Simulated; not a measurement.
Reactions of H5NSi2Zn (`[ZnH][SiH]1N[SiH2]1`).

Computed with an electronic-structure code on PBE0-D4/def2-TZVP structures; ΔE is electronic, products minus reactants. CCSD(T)/CBS is the MP2 limit (def2-TZVPP, def2-QZVPP) plus CCSD(T) − MP2 in def2-TZVPP, frozen cores. Scalar relativity is left out up to krypton. One conformer a species, not always the lowest.

| reaction | CCSD(T)/CBS(def2) (kcal/mol) |
| --- | --- |
| `[ZnH][SiH]1N[SiH2]1` + `O=CCCl` → `O=C[SiH]1N[SiH2]1` + `Cl[CH2][ZnH]` | 9.4 |
| `[ZnH][SiH]1N[SiH2]1` + `ClCC1CO1` → `Cl[SiH]1N[SiH2]1` + `[ZnH][CH2]C1CO1` | -32.5 |
| `[ZnH][SiH]1N[SiH2]1` + `NCOC=O` → `NC[O][ZnH]` + `O=C[SiH]1N[SiH2]1` | 8.2 |
| `[ZnH][SiH]1N[SiH2]1` + `FB(Cl)CCl` → `F[B]([ZnH])CCl` + `Cl[SiH]1N[SiH2]1` | 7.8 |
| `[ZnH][SiH]1N[SiH2]1` + `CCC=O` → `C[CH2][ZnH]` + `O=C[SiH]1N[SiH2]1` | ? |

(1) Fill in the missing values. (Estimate.)

Largest T1 diagnostic: 0.016, for `NC[O][ZnH]`.

## Answers

(1) Computed: `[ZnH][SiH]1N[SiH2]1` + `CCC=O` → `C[CH2][ZnH]` + `O=C[SiH]1N[SiH2]1`: +14.3 kcal/mol.

Wall times of runs on species here: CCSD(T)/def2-TZVPP single point (7 runs), 32 s to 2.1 min each. They ran on 2 to 4 threads of various AMD EPYC and Arm Neoverse processors. Shared hosts; development build.
